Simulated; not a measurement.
Reactions of BClGeH₅NO, SMILES `NB(Cl)[O][GeH3]`.

Computed with an electronic-structure code on PBE0-D4/def2-TZVP structures; ΔE is electronic, products minus reactants. CBS: MP2 limit from def2 TZ/QZ plus the TZ coupled-cluster correction, frozen cores. This one scheme is used for every species. DFT in def2-TZVPP. B3LYP here is the variant with VWN-RPA as its local correlation; programs differ in this. No spin–orbit coupling; open shells (•) take unrestricted orbitals. For Ge outer-core shells are correlated without core-valence functions, which leaves a few kJ/mol of doubt a bond. Scalar relativity is left out up to krypton. Each species was taken in one conformer, which may not be the lowest.

```
                                                        reaction  CCSD(T)/CBS(def2) (eV)
                    `NB(Cl)[O][GeH3]` → `N[B]Cl`• + `[O][GeH3]`•                    6.48
                `NB(Cl)[O][GeH3]` + H–F → `NB(F)[O][GeH3]` + HCl                   -0.59
              `NB(Cl)[O][GeH3]` + H–F → `NB(F)Cl` + `[OH][GeH3]`                       ?
             `NB(Cl)[O][GeH3]` + `BC` → `CB(N)Cl` + `B[O][GeH3]`                   -0.38
                        `NB(Cl)[O][GeH3]` → `NB(O)Cl` + `[GeH2]`                       ?
 `NB(Cl)[O][GeH3]` + `F[SiH2]F` → `NB(F)Cl` + `F[SiH2][O][GeH3]`                    0.08
 `NB(Cl)[O][GeH3]` + `O[SiH2]F` → `F[SiH2][O][GeH3]` + `NB(O)Cl`                   -0.20
              `NB(Cl)[O][GeH3]` + H₂O → `NB(O)Cl` + `[OH][GeH3]`                    0.02
             `NB(Cl)[O][GeH3]` + NH₃ → `[NH2][GeH3]` + `NB(O)Cl`                       ?
`NB(Cl)[O][GeH3]` + `CB[SiH3]` → `C[BH][GeH3]` + `NB(Cl)O[SiH3]`                   -0.81
```

(1) Fill in the missing values. (An estimate is asked.)

Largest T1 diagnostic: 0.015, for `[O][GeH3]`•.

## Answers

(1) The calculation gave: `NB(Cl)[O][GeH3]` + H–F → `NB(F)Cl` + `[OH][GeH3]`: -0.10 eV; `NB(Cl)[O][GeH3]` → `NB(O)Cl` + `[GeH2]`: +1.94 eV; `NB(Cl)[O][GeH3]` + NH₃ → `[NH2][GeH3]` + `NB(O)Cl`: +0.23 eV.

Wall times of runs on species here (2 to 10 atoms): PBE0-D4/def2-TZVPP single point (22 runs), 0.15 to 6 s each on 2 to 4 threads; PBE0-D4/def2-TZVP relaxation (22 runs), 0.65 to 61 s each on 2 to 4 threads; CCSD(T)/def2-TZVPP single point (22 runs), 0.25 s to 3.1 min each on 2 to 4 threads, plus one NVIDIA H100 GPU for one of the runs; PBE0-D4/def2-TZVP vibrational analysis (21 runs), 0.8 s to 2.3 min each on 2 to 4 threads. They ran on various AMD EPYC, Arm Neoverse and Intel Xeon processors (where recorded). Some hosts and some GPUs were shared, so the times are rough. The program was a development build.
